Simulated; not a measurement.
Pu13+, 81 electrons, occupied as [Hg] 6p1 (the NIST ground configuration).

All-electron calculation, Dirac Kohn-Sham, PBE, spin-unpolarised, spherical densities, point nucleus; open shells are shared between the two j in proportion to 2j + 1. Program: a radial shooting solver on a logarithmic mesh with Libxc functionals.

Energy parts (Ry):
part                        energy
total                  -59297.0358
kinetic                 73716.8884
electron-nucleus      -152722.3313
Hartree                 20688.3951
exchange-correlation     -979.9881

Orbitals (lengths in bohr, moments of r in powers of bohr; r(max) is where P^2 peaks; r(90%) holds 90 % of the orbital's charge):
orbital,occ.,eigenvalue (Ry),r(90%),r(max)
1s1/2,2,-8990.951,0.0245,0.007793
2s1/2,2,-1706.174,0.0866,0.04692
2p1/2,2,-1646.317,0.0749,0.03330
2p3/2,4,-1332.851,0.0889,0.04251
3s1/2,2,-445.9775,0.210,0.1326
3p1/2,2,-418.8895,0.202,0.1226
3p3/2,4,-346.2350,0.228,0.1409
3d3/2,4,-303.9431,0.204,0.1082
3d5/2,6,-289.3963,0.211,0.1130
4s1/2,2,-127.1380,0.442,0.2947
4p1/2,2,-114.8782,0.445,0.2906
4p3/2,4,-95.69100,0.496,0.3256
4d3/2,4,-76.35365,0.502,0.3130
4d5/2,6,-72.84823,0.518,0.3229
4f5/2,6,-47.43254,0.521,0.2730
4f7/2,8,-46.49881,0.528,0.2774
5s1/2,2,-40.73438,0.893,0.6071
5p1/2,2,-35.85633,0.930,0.6229
5p3/2,4,-31.04385,1.03,0.6926
5d3/2,4,-23.80084,1.14,0.7384
5d5/2,6,-23.03968,1.17,0.7597
6s1/2,2,-17.41246,1.71,1.198
6p1/2,0.333333,-15.59898,1.81,1.264
5f5/2,0,-14.82885,1.46,0.8802
5f7/2,0,-14.68727,1.47,0.8914
6p3/2,0.666667,-14.23053,1.97,1.387
7s1/2,0,-9.78755,2.85,2.128

The highest occupied level is 6p3/2 at -193.62 eV. The configuration is held as typed, so some empty levels lie below it. Summed over all electrons, <r^2> = 21.73 bohr^2, which gives a Langevin (diamagnetic) susceptibility term of -17.2 x 10^-6 cm^3/mol.

The run behind this took 0.27 s of wall time on one thread (processor not recorded).
